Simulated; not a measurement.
Pa I, configuration [Rn] 5f2 6d1 7s2.

Calculated with a radial shooting solver on a logarithmic mesh with Libxc functionals: scalar-relativistic Kohn-Sham, LDA (Slater exchange, Perdew-Wang correlation), spin-polarised, spherical densities, finite nucleus; open shells are filled with parallel spins first (spin-orbit coupling, left out, can overturn this in heavy ions); Fermi nuclear charge, rms radius 5.6995 fm; hard spherical wall at 12 bohr.

Energy parts (eV):
total: -739524.50
kinetic: 864490.07
electron-nucleus: -1867861.28
Hartree: 276065.30
exchange-correlation: -12218.60

Orbitals (lengths in bohr, moments of r in powers of bohr; r(90%) holds 90 % of the orbital's charge):
orbital  occ.  eigenvalue (eV)       <r^4>      <r^2>  r(90%)
1s up       1        -112804.6   2.082e-07  0.0002705  0.0257
1s down     1        -112804.6   2.082e-07  0.0002705  0.0257
2s up       1        -21007.31  0.00002866   0.004046  0.0910
2s down     1        -21007.29  0.00002866   0.004046  0.0910
2p up       3        -17537.40  0.00002575   0.003593  0.0885
2p down     3        -17537.39  0.00002575   0.003593  0.0885
3s up       1        -5283.325    0.001012    0.02591   0.221
3s down     1        -5283.175    0.001012    0.02591   0.221
3p up       3        -4316.821    0.001196    0.02765   0.231
3p down     3        -4316.667    0.001195    0.02765   0.231
3d up       5        -3459.555   0.0009215    0.02300   0.217
3d down     5        -3459.428   0.0009215    0.02300   0.217
4s up       1        -1334.992     0.02063     0.1201   0.467
4s down     1        -1334.872     0.02063     0.1201   0.467
4p up       3        -1018.865     0.02850     0.1398   0.507
4p down     3        -1018.753     0.02850     0.1398   0.507
4d up       5        -694.7263     0.03601     0.1528   0.539
4d down     5        -694.6047     0.03600     0.1528   0.539
4f up       7        -349.1390     0.04259     0.1539   0.563
4f down     7        -348.9710     0.04253     0.1539   0.562
5s up       1        -294.4100      0.3797     0.5200   0.963
5s down     1        -293.8536      0.3785     0.5193   0.962
5p up       3        -197.0896      0.6281     0.6624    1.09
5p down     3        -196.3715      0.6254     0.6610    1.09
5d up       5         -93.4430       1.330     0.9359    1.32
5d down     5         -92.5329       1.322     0.9331    1.32
5f up       2          -2.8889       29.25      3.298    2.67
5f down     0          -1.8091       36.33      3.500    2.74
6s up       1         -46.2377       9.264      2.539    2.14
6s down     1         -45.0785       9.304      2.543    2.14
6p up       3         -22.9253       22.94      3.905    2.69
6p down     3         -21.8383       23.37      3.932    2.70
6d up       1          -2.7620       284.8      12.44    5.09
6d down     0          -2.0518       366.6      13.96    5.46
6f up       0           2.8265        4037      57.94    9.69
6f down     0           2.9048        4156      58.94    9.73
7s up       1          -4.4893       509.8      18.41    5.90
7s down     1          -3.9890       581.0      19.61    6.11
7p up       0          -1.2291        1574      33.60    7.93
7p down     0          -0.9891        1736      35.52    8.13
7d up       0           1.8292        3986      56.33    9.67
7d down     0           1.9848        4075      56.60    9.73

The highest occupied level is 6d up at -2.762 eV. The electron density at the nucleus is 6.27e+06 e/bohr^3 (large components only). Spin moment in Bohr magnetons: 3. Summed over all electrons, <r^2> = 105.2 bohr^2, which gives a Langevin (diamagnetic) susceptibility term of -83.4 x 10^-6 cm^3/mol. The pressure on the wall is 0.00567 GPa. The density falls to 0.001 e/bohr^3 at r = 5.40 bohr.

Run time: the calculation behind this took 0.42 s on one thread (processor not recorded).
